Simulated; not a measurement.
Values are calculated unless marked as measured or tabulated.
Er XIV, 55 electrons, occupied as [Kr] 4d10 4f6 5s2 5p1 (not the ground configuration).

Level of theory: scalar-relativistic Kohn-Sham, BLYP, spin-polarised, spherical densities, finite nucleus; open shells are filled with parallel spins first (spin-orbit coupling, left out, can overturn this in heavy ions); Fermi nuclear charge, rms radius 5.2516 fm (a radial shooting solver on a logarithmic mesh with Libxc functionals).

Energy parts (hartree):
part                       energy
total                 -13032.0447
kinetic                14132.2080
electron-nucleus      -31400.5811
Hartree                 4504.4539
exchange-correlation    -268.1256

Orbitals (lengths in bohr, moments of r in powers of bohr; <r^-3> diverges for s and p1/2):
orbital  occ.  eigenvalue (hartree)  <r^-3>      <r^2>
1s up       1             -2118.754       -  0.0005680
1s down     1             -2118.749       -  0.0005679
2s up       1             -364.7503       -   0.008837
2s down     1             -364.7439       -   0.008837
2p up       3             -323.8731   14320   0.007188
2p down     3             -323.8662   14320   0.007188
3s up       1             -90.08722       -    0.05807
3s down     1             -89.94594       -    0.05795
3p up       3             -77.64902    3082    0.05845
3p down     3             -77.50764    3091    0.05831
3d up       5             -62.04542   408.8    0.04878
3d down     5             -61.93628   410.0    0.04862
4s up       1             -26.05161       -     0.2826
4s down     1             -25.77215       -     0.2831
4p up       3             -21.88134   732.1     0.3155
4p down     3             -21.60904   728.5     0.3163
4d up       5             -16.28777   84.82     0.3588
4d down     5             -16.02081   84.22     0.3604
4f up       6             -10.05093   15.53     0.4287
4f down     0              -9.77997   15.40     0.4355
5s up       1             -10.30675       -      1.205
5s down     1             -10.12456       -      1.221
5p up       1              -8.94561   180.7      1.412
5p down     0              -8.78014   176.4      1.437

The highest occupied level is 5p up at -243.42 eV. The configuration is held as typed, so some empty levels lie below it. The spin density at the nucleus is -6.15 e/bohr^3 (1s -1.21, 2s -1.73, 3s -26.57, 4s 11.01, 5s 12.34). Spin moment in Bohr magnetons: 7. The density falls to 0.001 e/bohr^3 at r = 2.17 bohr. Summed over all electrons, <r^2> = 13.48 bohr^2, which gives a Langevin (diamagnetic) susceptibility term of -10.7 x 10^-6 cm^3/mol. The electron density at the nucleus is 9.208e+05 e/bohr^3 (large components only).

Run time: the calculation behind this took 0.23 s of wall time on one thread (processor not recorded).
